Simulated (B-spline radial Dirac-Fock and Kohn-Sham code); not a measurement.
## Widths and yields of inner-shell holes in Fl

System: atomic flerovium, configuration 1s2 2s2 2p6 3s2 3p6 3d10 4s2 4p6 4d10 4f14 5s2 5p6 5d10 5f14 6s2 6p6 6d10 7s2 7p2 (predicted ground configuration).

Method: independent-particle rates on relativistic LDA orbitals of the hole state (multipoles up to L = 3, Coulomb Auger matrix elements, transition energies from Dirac-Fock). Computed with an atomic code on a B-spline grid.

Partial widths are in eV. Coster-Kronig decay leaves a hole in the same principal shell; its rates are the weakest part of the model, often 1.5 to 2.5 times too large and more for N holes. Holes without an open Auger channel, or with an unreliable SCF state, are not listed.

| hole | radiative | Auger | Coster-Kronig | total | fluorescence yield | lifetime (fs) |
| --- | --- | --- | --- | --- | --- | --- |
| K | 209 | 3.66 | 0 | 213 | 0.983 | 0.00310 |
| L1 | 8.16 | 2.64 | 11.4 | 22.2 | 0.368 | 0.0297 |
| L2 | 12.3 | 3.24 | 4.08 | 19.7 | ? | ? |
| L3 | 9.69 | 6.09 | 0 | 15.8 | 0.614 | 0.0417 |
| M1 | 0.525 | 2.22 | 19.2 | 21.9 | 0.0239 | 0.0300 |
| M2 | 0.471 | 2.25 | 14.8 | 17.5 | 0.0269 | 0.0376 |
| M3 | 0.512 | 4.02 | 12.7 | 17.3 | 0.0296 | 0.0381 |
| M4 | 0.728 | 5.51 | 0.760 | 7.00 | 0.104 | 0.0941 |
| M5 | 0.648 | 5.98 | 0 | 6.63 | 0.0977 | 0.0993 |
| N1 | 0.0495 | 0.965 | 15.2 | 16.2 | 0.00306 | 0.0407 |
| N2 | 0.0531 | 1.02 | 35.1 | 36.1 | 0.00147 | 0.0182 |
| N3 | 0.0300 | 1.30 | 9.96 | 11.3 | 0.00266 | 0.0583 |
| N4 | 0.0224 | 1.55 | 5.73 | 7.30 | 0.00307 | 0.0902 |
| N5 | 0.0180 | 1.72 | 6.31 | 8.05 | 0.00224 | 0.0818 |
| N6 | 0.000889 | 1.52 | 0.0146 | 1.54 | 0.000578 | 0.428 |
| N7 | 0.000745 | 1.64 | 0 | 1.64 | 0.000453 | 0.400 |

Question: What are the fluorescence yield and the lifetime of the L2 hole?

Answer: The yield is the radiative width over the total, 0.628, and the lifetime is ħ/Γ = 0.0335 fs.
